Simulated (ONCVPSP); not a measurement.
# Au (Z = 79) ONCV: all-electron and pseudo phase curves

Au, optimised norm-conserving Vanderbilt (ONCV), made with ONCVPSP 4.0.1 (PBEsol, scalar-relativistic). Core [Xe] 4f14, reference 5d10 6s0.5 6p0.5. Waves: 6s: rc 2.30 bohr, ncon 5, nbas 9, qcut 2.8 1/bohr, 2 projectors, debl 2.2 Ha; 6p: rc 3.40 bohr, ncon 4, nbas 8, qcut 2.8 1/bohr, 3 projectors, debl 3.8 Ha; 5d: rc 1.65 bohr, ncon 5, nbas 10, qcut 10.2 1/bohr, 2 projectors, debl 1.2 Ha; f scattering state at 0.02 Ha: rc 2.85 bohr, ncon 4, nbas 9, qcut 4 1/bohr, 2 projectors, debl 3.8 Ha. Local part: polynomial inside 1.05 bohr (lpopt 5, dvloc0 1 Ha). Core correction: none.

The phase is arctan(r·R′/R) of the radial function R(r), unwrapped; energies in Ha, scanned from -2 to 5 Ha. A pole is an energy at which the radial function vanishes at the test radius. The pseudo phase is shifted by a multiple of π to meet the all-electron one at the reference energy, and phase errors are pseudo minus all-electron; the curves can meet again beyond the range given. Levels narrower than the energy grid can be missing from the lists of poles.

| channel | radius (bohr) | reference energy (Ha) | poles, all-electron | poles, pseudo | unbroken range about the reference energy with phases within 0.05 rad | phase error 1 Ha above the reference energy (rad) |
| --- | --- | --- | --- | --- | --- | --- |
| s | 2.34 | -0.25 | 1.29 | 1.28, 3.35 | below 2.9 | -0.001 |
| p | 3.45 | -0.05 | 0.51, 2.92 | 0.47, 1.86, 2.94 | below 0.7 | -0.171 |
| d | 1.67 | -0.30 | 1.08 | 1.08 | the whole range | +0.000 |
| f | 2.90 | 0.02 | 1.53, 4.07 | 1.65, 4.09 | below 1.7 | +0.032 |

Note: ghosts flagged at negative energy: s at -227.6 eV; GHOST(+) flagged for s at 92.1 eV, p at 240.1 eV, f at 250.7 eV. A true bound ghost makes a file unfit for plane-wave use.

Phases in the p channel:

```csv
E (Ha),all-electron,pseudo
-1.98,1.393,1.391
-1.62,1.367,1.366
-1.26,1.328,1.327
-0.90,1.258,1.255
-0.54,1.080,1.075
-0.18,0.038,0.034
0.18,-1.337,-1.342
0.54,-1.583,-1.607
0.90,-1.746,-1.869
1.26,-2.171,-3.920
1.62,-4.128,-4.574
1.98,-4.520,-4.828
2.34,-4.627,-7.709
2.70,-4.685,-7.818
3.06,-4.730,-7.870
3.42,-4.776,-7.918
3.78,-4.845,-7.987
4.14,-5.021,-8.165
4.50,-6.572,-9.806
4.86,-7.592,-10.751
```

The ONCVPSP run behind this took 9.5 s on one thread (processor not recorded).
